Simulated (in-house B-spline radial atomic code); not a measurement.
Whole-atom quantities along the 55-electron series, configuration 1s2 2s2 2p6 3s2 3p6 3d10 4s2 4p6 4d10 4f5/2(6) 4f7/2(3). Breit and QED terms are first order and not part of the total energy; the density at the nucleus is averaged over the nuclear charge. Computed with a B-spline radial code for spherical atoms: Dirac-Hartree-Fock, jj configuration that fills j = l - 1/2 first, finite nuclei.

For ions that NIST doesn't list, the configuration is carried over from the isoelectronic series.

| ion | Z | E/Z² (Eh) | Σ<r²> (bohr²) | n(0)/Z³ (bohr⁻³) | Lamb diamagnetic shielding (ppm) | repulsion over attraction | Breit energy (eV) | vacuum polarisation (eV) |
| --- | --- | --- | --- | --- | --- | --- | --- | --- |
| Cn57+ | 112 | -3.5936 | 2.0637 | 20.536 | 18942.4 | 0.077854 | 2053.62 | -786.85 |
| Fl59+ | 114 | -3.636 | 1.9571 | 23.196 | 19721.5 | 0.075525 | 2204.31 | -900.51 |
| Mc60+ | 115 | -3.6578 | 1.9066 | 24.741 | 20131.9 | 0.074358 | 2283.81 | -964.43 |
| Lv61+ | 116 | -3.68 | 1.8578 | 26.326 | 20555.4 | 0.073195 | 2366.1 | -1032.78 |
| Ts62+ | 117 | -3.7028 | 1.8108 | 28.092 | 20995.1 | 0.072029 | 2451.53 | -1106.94 |
| Og63+ | 118 | -3.726 | 1.7653 | 29.998 | 21451.2 | 0.07086 | 2540.19 | -1187.04 |

Q: With what power of Z does the column «vacuum polarisation (eV)» change over this range?

A: A fit of the logarithm of its size against log Z from Z = 112 to 118 has slope 7.88.

Time and hardware: 6 timed runs behind this took 0.48 to 0.82 s of wall time each (median 0.77 s), on one thread (processor not recorded).
